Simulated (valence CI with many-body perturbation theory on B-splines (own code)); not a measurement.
E1 transitions of Cm15+

Computed by valence CI with perturbative core correlation (CI+MBPT): three valence electrons over a frozen Dirac-Fock core [Xe] 4f14 5d10, a basis of 7 s, 7 p, 7 d, 7 f, 4 g, 2 h functions for each j, with the one-electron correlation potential Σ1, the two-electron term Σ2, the three-electron term Σ3, Breit, model QED; selected CI, second order for the rest, scaled by the run's own slope (own B-spline code, finite nucleus).

No measured levels were compared; by estimate terms of the open shell hold to a few per cent of their energy, and close levels can change places; configurations with another count of f electrons can be misplaced by thousands of cm⁻¹. The lowest computed level is not the ground level that NIST lists (2F°5/2, for many ions itself from theory).

Lines 51 to 100 of 514 in falling wavelength, among levels below 768040 cm⁻¹, chosen from the strongest by gf and those to the six lowest levels. Wavelengths and rates use the calculated energies, so an error of 5000 cm⁻¹ moves a line at 462.7 Å by 2.3 % and its rate by three times that or more. Electric multipoles are in the length gauge, E1 and E2 with the static RPA response of the core. Weak lines are less certain than strong ones. Lines between different terms over intervals too small for the method are left out, as are lines whose strength nearly cancels. Where a level lies close to another of its J and parity, the split of strength between their lines is uncertain. The highest levels of a list are the least certain.

Levels are named by their leading jj configuration (3d3/2^4 stands for four electrons in 3d with j = 3/2), which in mixed levels can hold well under half, so a name can repeat and another be missing. Letters in brackets count levels of one name in rising energy.

| λ vac (Å) | Upper | Lower | A (s⁻¹) | S (a.u.) |
| --- | --- | --- | --- | --- |
| 462.7 | (5f7/2 6s 6p1/2) J=7/2 [b] | (5f7/2 6s^2) J=7/2 | 2.16e+09 | 8.47e-01 |
| 462.5 | (5f5/2^2 6p1/2) J=5/2 | (5f5/2^2 6s) J=5/2 | 2.15e+09 | 6.29e-01 |
| 462.5 | (5f7/2 6s 6p1/2) J=5/2 | (5f7/2 6s^2) J=7/2 | 2.00e+09 | 5.87e-01 |
| 462.0 | (5f7/2 6p1/2 6p3/2) J=5/2 [b] | (5f5/2 6s 6p3/2) J=3/2 [b] | 7.03e+08 | 2.05e-01 |
| 461.8 | (5f5/2 5f7/2 6p1/2) J=9/2 [b] | (5f5/2 5f7/2 6s) J=9/2 [b] | 1.40e+09 | 6.81e-01 |
| 460.0 | (5f5/2^2 6p1/2) J=3/2 | (5f5/2^2 6s) J=5/2 | 3.19e+09 | 6.13e-01 |
| 459.6 | (5f5/2 6p1/2 6p3/2) J=5/2 [b] | (5f7/2 6s 6p3/2) J=5/2 [a] | 7.47e+08 | 2.15e-01 |
| 459.6 | (5f7/2^2 6p1/2) J=3/2 | (5f7/2^2 6s) J=5/2 | 3.45e+09 | 6.61e-01 |
| 459.1 | (5f7/2^2 6p1/2) J=13/2 | (5f5/2 5f7/2 6s) J=13/2 | 2.15e+09 | 1.44e+00 |
| 459.0 | (5f5/2 5f7/2 6p1/2) J=7/2 [a] | (5f5/2 5f7/2 6s) J=9/2 [a] | 8.21e+08 | 3.13e-01 |
| 457.8 | (5f5/2 5f7/2 6p1/2) J=11/2 [b] | (5f5/2 5f7/2 6s) J=13/2 | 3.42e+09 | 1.94e+00 |
| 457.6 | (5f7/2 6s 6d3/2) J=7/2 | (6s^2 6d5/2) J=5/2 | 6.35e+08 | 2.40e-01 |
| 457.4 | (6s 6p1/2^2) J=1/2 | (6s^2 6p1/2) J=1/2 | 3.96e+09 | 3.74e-01 |
| 457.1 | (5f7/2^2 6p1/2) J=5/2 | (5f7/2^2 6s) J=5/2 | 1.92e+09 | 5.43e-01 |
| 456.3 | (5f5/2^2 6p1/2) J=1/2 | (5f5/2^2 6s) J=1/2 | 4.73e+09 | 4.44e-01 |
| 455.9 | (5f5/2 5f7/2 6p1/2) J=7/2 [a] | (5f5/2 5f7/2 6s) J=7/2 [a] | 2.17e+09 | 8.13e-01 |
| 454.9 | (5f5/2^2 6p1/2) J=5/2 | (5f5/2^2 6s) J=3/2 | 3.28e+09 | 9.14e-01 |
| 454.3 | (5f5/2 5f7/2 6p1/2) J=5/2 [b] | (5f5/2 5f7/2 6s) J=5/2 [b] | 1.96e+09 | 5.45e-01 |
| 453.0 | (5f5/2 5f7/2 6p1/2) J=7/2 [b] | (5f5/2 5f7/2 6s) J=7/2 [b] | 1.56e+09 | 5.74e-01 |
| 453.0 | (5f5/2 5f7/2 6p1/2) J=11/2 [a] | (5f5/2 5f7/2 6s) J=11/2 [a] | 2.49e+09 | 1.37e+00 |
| 452.5 | (5f5/2^2 6p1/2) J=3/2 | (5f5/2^2 6s) J=3/2 | 1.08e+09 | 1.98e-01 |
| 452.4 | (5f5/2 5f7/2 6p1/2) J=7/2 [b] | (5f5/2 5f7/2 6s) J=5/2 [a] | 6.57e+08 | 2.40e-01 |
| 452.4 | (5f5/2 5f7/2 6p1/2) J=3/2 [a] | (5f5/2 5f7/2 6s) J=5/2 [a] | 1.03e+09 | 1.88e-01 |
| 452.1 | (5f5/2 5f7/2 6p1/2) J=5/2 [b] | (5f5/2 5f7/2 6s) J=3/2 [a] | 1.62e+09 | 4.42e-01 |
| 451.4 | (5f7/2^2 6p1/2) J=7/2 | (5f7/2^2 6s) J=9/2 | 4.26e+09 | 1.55e+00 |
| 451.3 | (5f5/2^2 6p1/2) J=9/2 | (5f7/2 6s 6p1/2) J=7/2 [b] | 4.51e+08 | 2.05e-01 |
| 451.0 | (5f5/2 5f7/2 6p1/2) J=5/2 [a] | (5f5/2 5f7/2 6s) J=7/2 [a] | 3.26e+09 | 8.85e-01 |
| 451.0 | (5f5/2 5f7/2 6p1/2) J=9/2 [a] | (5f5/2 5f7/2 6s) J=11/2 [a] | 2.11e+09 | 9.55e-01 |
| 450.9 | (5f5/2 5f7/2 6p1/2) J=1/2 | (5f5/2 5f7/2 6s) J=3/2 [a] | 2.34e+09 | 2.12e-01 |
| 450.1 | (6p1/2^2 6p3/2) J=3/2 | (6s 6p1/2 6p3/2) J=3/2 [b] | 2.01e+09 | 3.61e-01 |
| 449.5 | (5f5/2^2 6s) J=7/2 | (5f7/2 6s^2) J=7/2 | 3.30e+08 | 1.18e-01 |
| 447.4 | (5f5/2 5f7/2 6p1/2) J=3/2 [b] | (5f5/2 5f7/2 6s) J=3/2 [a] | 2.08e+09 | 3.68e-01 |
| 447.3 | (5f7/2^2 6p1/2) J=9/2 | (5f7/2^2 6s) J=9/2 | 2.09e+09 | 9.25e-01 |
| 446.7 | (5f5/2 5f7/2 6p1/2) J=9/2 [b] | (5f5/2 5f7/2 6s) J=7/2 [a] | 4.86e+08 | 2.14e-01 |
| 445.8 | (5f5/2 5f7/2 6p1/2) J=7/2 [b] | (5f5/2 5f7/2 6s) J=9/2 [b] | 8.07e+08 | 2.82e-01 |
| 444.6 | (5f5/2^2 6p1/2) J=7/2 | (5f5/2^2 6s) J=9/2 | 3.40e+09 | 1.18e+00 |
| 444.0 | (5f7/2^2 6p1/2) J=11/2 | (5f7/2^2 6s) J=13/2 | 4.25e+09 | 2.20e+00 |
| 443.4 | (5f7/2 6p1/2 6p3/2) J=9/2 [a] | (5f7/2 6s 6p3/2) J=9/2 [a] | 4.30e+08 | 1.85e-01 |
| 442.9 | (5f5/2 5f7/2 6p1/2) J=13/2 | (5f7/2^2 6s) J=13/2 | 2.79e+09 | 1.68e+00 |
| 442.2 | (5f5/2 6p1/2^2) J=5/2 | (5f7/2 6s 6p1/2) J=7/2 [a] | 9.38e+08 | 2.40e-01 |
| 441.6 | (5f5/2 5f7/2 6p1/2) J=7/2 [a] | (5f5/2^2 6s) J=5/2 | 7.92e+08 | 2.69e-01 |
| 441.0 | (5f5/2 6p1/2 6p3/2) J=7/2 [a] | (5f5/2 6s 6p3/2) J=5/2 [a] | 1.14e+09 | 3.85e-01 |
| 440.8 | (5f7/2 6p1/2 6p3/2) J=5/2 [b] | (5f7/2 6s 6p3/2) J=3/2 | 1.57e+09 | 3.99e-01 |
| 440.7 | (5f7/2 6p1/2^2) J=7/2 | (5f7/2 6s 6p1/2) J=5/2 | 2.12e+09 | 7.18e-01 |
| 440.6 | (5f7/2 6p1/2^2) J=7/2 | (5f7/2 6s 6p1/2) J=7/2 [b] | 4.13e+09 | 1.40e+00 |
| 440.0 | (5f5/2^2 6s) J=9/2 | (5f7/2 6s^2) J=7/2 | 4.10e+07 | 1.73e-02 |
| 439.0 | (5f5/2 6p1/2 6p3/2) J=3/2 [a] | (5f5/2 6s 6p3/2) J=1/2 | 1.16e+09 | 1.94e-01 |
| 438.5 | (5f5/2 6p1/2^2) J=5/2 | (5f5/2 6s 6p1/2) J=5/2 [b] | 4.29e+09 | 1.07e+00 |
| 437.7 | (5f5/2 6p1/2 6p3/2) J=5/2 [a] | (5f5/2 6s 6p3/2) J=5/2 [a] | 2.09e+09 | 5.18e-01 |
| 437.4 | (5f5/2 5f7/2 6p1/2) J=9/2 [b] | (5f5/2 5f7/2 6s) J=11/2 [a] | 1.83e+09 | 7.54e-01 |

Time and hardware: the run behind this needed 2.3 min of wall time on one thread of Intel Xeon at 2.3 GHz. The host was shared with other jobs, which can slow a run.
